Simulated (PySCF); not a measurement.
C$_{5}$H$_{13}$Sb, singlet, geometry from GFN2-xTB (core potentials on Sb). Base run: DF-PBE/def2-SV(P) run with PySCF.

Input for PySCF:
```python
from pyscf import gto, scf, dft

mol = gto.Mole()
mol.atom = '''
    Sb   -0.182010    0.017823    0.641344
    C    -1.542376   -1.192927   -0.550546
    H    -1.170999   -1.284507   -1.565587
    H    -2.523423   -0.730683   -0.561131
    H    -1.627807   -2.181515   -0.112817
    C     1.581376   -0.560269   -0.522205
    C     2.130104   -1.903764   -0.085179
    H     2.335200    0.215620   -0.395336
    H     1.297482   -0.595086   -1.572766
    H     1.378292   -2.682235   -0.201578
    H     2.433773   -1.878089    0.959787
    H     2.998160   -2.178758   -0.684361
    C    -0.575893    1.886369   -0.447015
    C    -0.446010    1.805261   -1.952795
    H     0.109278    2.633162   -0.047914
    H    -1.585561    2.188001   -0.170232
    H    -1.115206    1.051427   -2.361634
    H     0.573673    1.562554   -2.242858
    H    -0.703576    2.763112   -2.405670
'''
mol.basis = 'def2-sv(p)'
mol.ecp = {'Sb': 'def2-sv(p)'}
mol.charge = 0
mol.spin = 0
mol.verbose = 4
mol.max_memory = 1800
mol.build()

mf = dft.RKS(mol)
mf.xc = 'pbe'
mf = mf.density_fit(auxbasis='def2-universal-jkfit')
mf.kernel()
```

The job was repeated with other settings on one machine. Differences are taken from the largest basis of the def2 family in the series, which isn't the basis-set limit (def2-TZVPP: -5.317 eV). The cheapest run took roughly 40 core-seconds.

```
setting     basis functions  cost, times the cheapest (rough)  difference in HOMO energy (eV)
----------  ---------------  --------------------------------  ------------------------------
def2-SV(P)              122                                 1                           0.112
def2-SVP                161                                 1                           0.110
def2-TZVP               283                                 2                           0.000
def2-TZVPP              387                                 3                       reference
```

Times come from a shared machine, hold the start-up and are rough.
